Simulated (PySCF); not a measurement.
Isomers of C5H11ClOSi, mass 150.027 u with the commonest isotopes. Level of theory: PBE0/pcSseg-1 in PySCF (dipole) on a GFN2-xTB geometry, gas phase. One conformer each, none proved a minimum here; rigid rotors.

Question: Order these by radius of gyration √(Σ m r²/M), smallest first.
A. `[CH3:1][C:2](=[O:3])[CH2:4][C@@:5]([CH3:6])([SiH3:7])[Cl:8]` with C1–C2–C4–C5 -149°, C2–C4–C5–C6 -170°
B. `[CH2:1]=[CH:2][SiH2:3][C@:4]([CH3:5])([Cl:6])[CH2:7][OH:8]` with C1–C2–Si3–C4 -118°, C2–Si3–C4–C5 56°, Si3–C4–C7–O8 176°, C4–C7–O8–H -54°
C. `[CH3:1][O:2][C@@H:3]1[C@@H:4]([SiH3:5])[C@@H:6]1[CH2:7][Cl:8]` with C1–O2–C3–C4 -83°, C4–C6–C7–Cl8 77°

Answer: A (2.038 Å), B (2.203 Å), C (2.381 Å).

Question: Order these by rotational constant C, largest first.
A. `[CH3:1][C:2](=[O:3])[CH2:4][C@@:5]([CH3:6])([SiH3:7])[Cl:8]` with C1–C2–C4–C5 -149°, C2–C4–C5–C6 -170°
B. `[CH3:1][O:2][C@@H:3]1[C@@H:4]([SiH3:5])[C@@H:6]1[CH2:7][Cl:8]` with C1–O2–C3–C4 -83°, C4–C6–C7–Cl8 77°
C. `[CH2:1]=[CH:2][SiH2:3][C@:4]([CH3:5])([Cl:6])[CH2:7][OH:8]` with C1–C2–Si3–C4 -118°, C2–Si3–C4–C5 56°, Si3–C4–C7–O8 176°, C4–C7–O8–H -54°

Answer: A (963.7 MHz), C (779.7 MHz), B (619.2 MHz).

Question: Order these by out-of-plane moment Σ m c² = (Ia + Ib − Ic)/2, smallest first.
A. `[CH3:1][O:2][C@@H:3]1[C@@H:4]([SiH3:5])[C@@H:6]1[CH2:7][Cl:8]` with C1–O2–C3–C4 -83°, C4–C6–C7–Cl8 77°
B. `[CH3:1][C:2](=[O:3])[CH2:4][C@@:5]([CH3:6])([SiH3:7])[Cl:8]` with C1–C2–C4–C5 -149°, C2–C4–C5–C6 -170°
C. `[CH2:1]=[CH:2][SiH2:3][C@:4]([CH3:5])([Cl:6])[CH2:7][OH:8]` with C1–C2–Si3–C4 -118°, C2–Si3–C4–C5 56°, Si3–C4–C7–O8 176°, C4–C7–O8–H -54°

Answer: A (34.52 u·Å²), C (79.70 u·Å²), B (98.78 u·Å²).

| SMILES | point group | Ia (u·Å²) | Ib (u·Å²) | Ic (u·Å²) | κ | μa (D) | μb (D) | μc (D) |
| --- | --- | --- | --- | --- | --- | --- | --- | --- |
| CC(=O)C[C@@](C)([SiH3])Cl | C1 | 282.65 | 439.33 | 524.43 | -0.55 | 2.08 | 1.62 | 2.96 |
| C=C[SiH2][C@](C)(Cl)CO | C1 | 211.06 | 596.55 | 648.21 | -0.92 | 1.90 | 0.65 | 0.21 |
| CO[C@@H]1[C@@H]([SiH3])[C@@H]1CCl | C1 | 344.27 | 540.99 | 816.23 | -0.26 | 2.72 | 0.50 | 0.32 |

Time and hardware: 3 timed runs behind this (PBE0/pcSseg-1 NMR shielding; inputs of 19 atoms) needed 31 to 74 s of wall time each, on one thread of various Arm Neoverse processors. The hosts were shared, so the times are rough.
